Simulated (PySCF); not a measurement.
Numbering as in the mapped SMILES `[O:1]=[CH:2][C@@H:3]1[O:4][C@H:5]([F:6])[O:7][CH2:8][SiH2:9]1` (H(Xn): hydrogen on atom n). Ha(C8), Ha(Si9) are cis to C2 on the ring; Hb(C8), Hb(Si9) are trans to C2 on the ring.

No solvent model, relativity neglected, a single conformation. Shielding tensors at PBE0/pcSseg-1 (GIAO); structure optimised with GFN2-xTB; PySCF.

Chemical shifts δ = σref − σ; TMS for ¹³C, ¹H, ²⁹Si; ¹⁷O against H2O; ¹⁹F vs CFCl3, all at this level.

```csv
atoms,nucleus,count,δ (ppm)
C8,¹³C,1,49.9
H(C2),¹H,1,10.67
F6,¹⁹F,1,?
C2,¹³C,1,?
H(C5),¹H,1,6.37
Si9,²⁹Si,1,-59.5
O1,¹⁷O,1,684.8
Ha(Si9),¹H,1,4.11
Hb(Si9),¹H,1,?
H(C3),¹H,1,4.57
Ha(C8),¹H,1,4.47
O7,¹⁷O,1,?
O4,¹⁷O,1,94.9
C5,¹³C,1,?
C3,¹³C,1,74.8
Hb(C8),¹H,1,3.84
```

Question: Complete the table.

Answer: 
- C2: 214.5 ppm, aldehyde carbonyl carbon; the double bond to the heteroatom, with no lone-pair donor beside it, deshields it most
- C5: 117.8 ppm, sp3 carbon bearing two oxygens; 3 electronegative neighbours deshield it
- Hb(Si9): 4.52 ppm, hydrogen on a silicon bonded to 2 C, in a 6-membered ring
- O7: 71.3 ppm, ether oxygen
- F6: -114.8 ppm, fluorine on an sp3 carbon

Shifts are as computed. Against solution values, carbons near 30 ppm lie about +3 ppm off and those near 130 ppm about +5 ppm. Of 1309 compounds with measured shifts, 239 miss one by over three times the rms of a fit or turn the order of signals round; such compounds aren't used in these exercises. Unscaled 19F shifts against computed CFCl3 carry errors that often reach 10 to 50 ppm. Unscaled 17O shifts of doubly bonded oxygen tend to come out too high, by tens of ppm or more. Experimental scales use liquid or dissolved standards, which lie at an offset from isolated H2O (liquid H2O: subtract about 36 ppm).

Cost: the PBE0/pcSseg-1 NMR shielding run behind this (16 atoms in its input) needed 34 s of wall time on one thread of Arm Neoverse V2, with a peak memory of 0.86 GiB. The host was shared, so the time is rough.
